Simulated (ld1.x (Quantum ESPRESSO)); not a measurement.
## Building the ultrasoft potential for tin (Sn) (PBE, scalar-relativistic).

The input file (ld1.x (Quantum ESPRESSO) 7.5):

```
&input
   title='Sn', zed=50., rel=1, dft='PBE', iswitch=3,
   config='[Kr] 4d10 5s2 5p2',
   nld=2, rlderiv=3.00, eminld=-3.0, emaxld=5.0, deld=0.02
 /
 &inputp
   pseudotype=3, tm=.true., lloc=-1, rcloc=2.40,
   nlcc=.true.,
   file_pseudopw='Sn.UPF', file_wfcaegen='ae.wfc', file_wfcncgen='nc.wfc', file_beta='beta', file_chi='chi', file_wfcusgen='us.wfc'
 /
4
5S  1  0   2.00   0.00  1.50  2.05  0.0
5S  1  0   0.00   3.95  1.50  2.05  0.0
5P  2  1   2.00   0.00  2.60  2.75  0.0
5P  2  1   0.00   1.40  2.60  2.75  0.0
 &test
   configts(1)='5s2 5p2'
 /
```

Command:

```bash
ld1.x < Sn.in > Sn.out
```

Resulting log (shortened: banner, matrices, multipoles, cross overlaps and the repeated all-electron block are left out):

```
Program LD1 v.7.5
     --------------------------- All-electron run ----------------------------

     Sn
     scalar relativistic calculation

     atomic number is 50.00
     dft =PBE   lsd =0 sic =0 latt =0  beta=0.20 tr2=1.0E-14
     Exchange-correlation= PBE
                           (   1   4   3   4   0   0   0)
     mesh =1243 r(mesh) = 100.78374 a.u. xmin = -7.00 dx = 0.01250
     1 Ry =  13.60569312 eV, c = 137.03599908

     n l     nl                  e(Ry)          e(Ha)          e(eV)
     1 0     1S 1( 2.00)     -2132.5094     -1066.2547    -29014.2686
     2 0     2S 1( 2.00)      -321.9321      -160.9660     -4380.1088
     2 1     2P 1( 6.00)      -288.9932      -144.4966     -3931.9523
     3 0     3S 1( 2.00)       -62.1247       -31.0624      -845.2497
     3 1     3P 1( 6.00)       -51.3616       -25.6808      -698.8107
     4 0     4S 1( 2.00)        -9.8437        -4.9218      -133.9301
     4 1     4P 1( 6.00)        -6.5928        -3.2964       -89.7001
     3 2     3D 1(10.00)       -34.7961       -17.3980      -473.4246
     4 2     4D 1(10.00)        -1.8991        -0.9496       -25.8391
     5 0     5S 1( 2.00)        -0.7753        -0.3877       -10.5488
     5 1     5P 1( 2.00)        -0.2715        -0.1358        -3.6941

     final scf error:  8.2E-15 reached in  31 iterations

     Etot =  -12354.410875 Ry,   -6177.205437 Ha, -168090.323077 eV

     Ekin =   12899.149735 Ry,    6449.574868 Ha,  175501.872843 eV
     Encl =  -29875.374000 Ry,  -14937.687000 Ha, -406475.170578 eV
     Eh   =    4951.344976 Ry,    2475.672488 Ha,   67366.480290 eV
     Exc  =    -329.531586 Ry,    -164.765793 Ha,   -4483.505633 eV

     normalization and overlap integrals

     s(1S/1S) =  1.000000  <r> =   0.0291  <r2> =    0.0011  r(max) =   0.0188
     s(2S/2S) =  1.000000  <r> =   0.1255  <r2> =    0.0186  r(max) =   0.1054
     s(2P/2P) =  1.000000  <r> =   0.1096  <r2> =    0.0147  r(max) =   0.0853
     s(3S/3S) =  1.000000  <r> =   0.3393  <r2> =    0.1317  r(max) =   0.3090
     s(3P/3P) =  1.000000  <r> =   0.3377  <r2> =    0.1323  r(max) =   0.3013
     s(4S/4S) =  1.000000  <r> =   0.8186  <r2> =    0.7582  r(max) =   0.7412
     s(4P/4P) =  1.000000  <r> =   0.8859  <r2> =    0.8969  r(max) =   0.7890
     s(3D/3D) =  1.000000  <r> =   0.3146  <r2> =    0.1175  r(max) =   0.2498
     s(4D/4D) =  1.000000  <r> =   1.0991  <r2> =    1.4383  r(max) =   0.8829
     s(5S/5S) =  1.000000  <r> =   2.3966  <r2> =    6.5684  r(max) =   2.0147
     s(5P/5P) =  1.000000  <r> =   3.2510  <r2> =   12.4120  r(max) =   2.5548

     ------------------------ End of All-electron run ------------------------

     --------------------- Generating US pseudopotential ---------------------

      Generating local potential from pseudized AE potential:
      Matching radius rcloc =   2.4000

      Local pseudo, rcloc= 2.370 Estimated cut-off energy=     4.38 Ry

      Computing core charge for nlcc:

       r > 1.76 : true rho core
       r < 1.76 : rho core = a sin(br)/r    a=   3.62  b=   1.54

      Integrated core pseudo-charge :   5.38

      Wfc   5S  rcut= 1.511  Using Troullier-Martins method
      Wfc-us  5S rcutus= 2.040  Estimated cut-off energy=    10.73 Ry

      Wfc   5S  rcut= 1.511  Using Troullier-Martins method
      Wfc-us  5S rcutus= 2.040  Estimated cut-off energy=    20.30 Ry

      Wfc   5P  rcut= 2.619  Using Troullier-Martins method
      Wfc-us  5P rcutus= 2.754  Estimated cut-off energy=    10.00 Ry

      Wfc   5P  rcut= 2.619  Using Troullier-Martins method
      Wfc-us  5P rcutus= 2.754  Estimated cut-off energy=    15.60 Ry

     ------------------- End of pseudopotential generation -------------------

     Computing logarithmic derivative in   2.98693
     Computing logarithmic derivative in   2.98693
     Computing the partial wave expansion
     R is outside the sphere for l=    0 j= 0.00
     R is outside the sphere for l=    0 j= 0.00
     R is outside the sphere for l=    1 j= 0.00
     R is outside the sphere for l=    1 j= 0.00

     ---------------------- Testing the pseudopotential ----------------------

     Sn
     scalar relativistic calculation

     atomic number is 50.00   valence charge is  4.00
     dft =PBE   lsd =0 sic =0 latt =0  beta=0.20 tr2=1.0E-14
     mesh =1243 r(mesh) = 100.78374 xmin = -7.00 dx = 0.01250

     n l     nl             e AE (Ry)        e PS (Ry)    De AE-PS (Ry)
     1 0     5S   1( 2.00)       -0.77532       -0.77533        0.00000
     2 1     5P   1( 2.00)       -0.27151       -0.27151        0.00000

     eps = 5.2E-16  iter =  3

     Etot =  -12354.410875 Ry,   -6177.205437 Ha, -168090.323077 eV
     Etotps =   -12.007069 Ry,      -6.003535 Ha,    -163.364502 eV

     Ekin =       2.192671 Ry,       1.096336 Ha,      29.832812 eV
     Encl =     -13.083300 Ry,      -6.541650 Ha,    -178.007365 eV
     Ehrt =       5.147738 Ry,       2.573869 Ha,      70.038541 eV
     Ecxc =      -7.496348 Ry,      -3.748174 Ha,    -101.993017 eV
     (Ecc =      -5.105019 Ry,      -2.552510 Ha,     -69.457325 eV)
     Epseu=       1.232170 Ry,       0.616085 Ha,      16.764527 eV

     ---------------------- End of pseudopotential test ----------------------
```

Generation and configuration tests took about 1.4 s on one core of a shared server CPU.

Transferability test of the new file with ld1.x, input:

```
&input
   title='Sn', zed=50., rel=1, dft='PBE', iswitch=2,
   config='[Kr] 4d10 5s2 5p2'
 /
 &test
   file_pseudo='Sn.UPF', nconf=8,
   configts(1)='5s2 5p2',
   configts(2)='5s2 5p1',
   configts(3)='5s2 5p0',
   configts(4)='5s1 5p0',
   configts(5)='5s1 5p3',
   configts(6)='5s1 5p2',
   configts(7)='5s0 5p4',
   configts(8)='5s2 5p2.3'
 /
```

```bash
ld1.x < Sn.test.in > Sn.test.out
```

Pseudopotential blocks of its output, shortened (energy terms left out; the distinct warnings before each block abridged to one line each):

```
     ---------------------- Testing the pseudopotential ----------------------

     n l     nl             e AE (Ry)        e PS (Ry)    De AE-PS (Ry)
     1 0     5S   1( 2.00)       -0.77532       -0.77533        0.00000
     2 1     5P   1( 2.00)       -0.27151       -0.27151        0.00000

     eps = 5.2E-16  iter =  3

     Etot =  -12354.410875 Ry,   -6177.205437 Ha, -168090.323077 eV
     Etotps =   -12.007069 Ry,      -6.003535 Ha,    -163.364502 eV

     ---------------------- End of pseudopotential test ----------------------

          ---------------------- Testing the pseudopotential ----------------------

     n l     nl             e AE (Ry)        e PS (Ry)    De AE-PS (Ry)
     1 0     5S   1( 2.00)       -1.30909       -1.30461       -0.00448
     2 1     5P   1( 1.00)       -0.75374       -0.75185       -0.00189

     eps = 8.2E-15  iter = 28

     Etot =  -12353.905608 Ry,   -6176.952804 Ha, -168083.448573 eV
     Etotps =   -11.503178 Ry,      -5.751589 Ha,    -156.508708 eV
     dEtot_ae =       0.505267 Ry
     dEtot_ps =       0.503892 Ry,   Delta E=       0.001375 Ry

     ---------------------- End of pseudopotential test ----------------------

          Warning: n=2, l=1 expected 0 nodes, found 1
     ---------------------- Testing the pseudopotential ----------------------

     n l     nl             e AE (Ry)        e PS (Ry)    De AE-PS (Ry)
     1 0     5S   1( 2.00)       -1.91763       -1.92823        0.01060  !
     2 1     5P   1( 0.00)       -1.30765       -1.33132        0.02367  !

     eps = 6.2E-15  iter =  8

     Etot =  -12352.880119 Ry,   -6176.440059 Ha, -168069.496083 eV
     Etotps =   -10.471276 Ry,      -5.235638 Ha,    -142.468970 eV
     dEtot_ae =       1.530756 Ry
     dEtot_ps =       1.535793 Ry,   Delta E=      -0.005037 Ry

     ---------------------- End of pseudopotential test ----------------------

          ---------------------- Testing the pseudopotential ----------------------

     n l     nl             e AE (Ry)        e PS (Ry)    De AE-PS (Ry)
     1 0     5S   1( 1.00)       -2.64311       -2.67510        0.03199  !
     2 1     5P   1( 0.00)       -1.96962       -1.84415       -0.12547  !

     eps = 2.1E-15  iter =  7

     Etot =  -12350.603760 Ry,   -6175.301880 Ha, -168038.524645 eV
     Etotps =    -8.173859 Ry,      -4.086930 Ha,    -111.211021 eV
     dEtot_ae =       3.807115 Ry
     dEtot_ps =       3.833210 Ry,   Delta E=      -0.026096 Ry

     ---------------------- End of pseudopotential test ----------------------

          ---------------------- Testing the pseudopotential ----------------------

     n l     nl             e AE (Ry)        e PS (Ry)    De AE-PS (Ry)
     1 0     5S   1( 1.00)       -0.83895       -0.83910        0.00015
     2 1     5P   1( 3.00)       -0.31727       -0.31530       -0.00197

     eps = 4.3E-15  iter = 11

     Etot =  -12353.897991 Ry,   -6176.948995 Ha, -168083.344936 eV
     Etotps =   -11.492926 Ry,      -5.746463 Ha,    -156.369230 eV
     dEtot_ae =       0.512884 Ry
     dEtot_ps =       0.514143 Ry,   Delta E=      -0.001259 Ry

     ---------------------- End of pseudopotential test ----------------------

          ---------------------- Testing the pseudopotential ----------------------

     n l     nl             e AE (Ry)        e PS (Ry)    De AE-PS (Ry)
     1 0     5S   1( 1.00)       -1.37450       -1.35083       -0.02366  !
     2 1     5P   1( 2.00)       -0.80556       -0.79089       -0.01467  !

     eps = 6.4E-15  iter = 30

     Etot =  -12353.343403 Ry,   -6176.671702 Ha, -168075.799389 eV
     Etotps =   -10.945402 Ry,      -5.472701 Ha,    -148.919778 eV
     dEtot_ae =       1.067471 Ry
     dEtot_ps =       1.061668 Ry,   Delta E=       0.005804 Ry

     ---------------------- End of pseudopotential test ----------------------
```

The test run then stopped with an error in chargeps: “negative rho”.
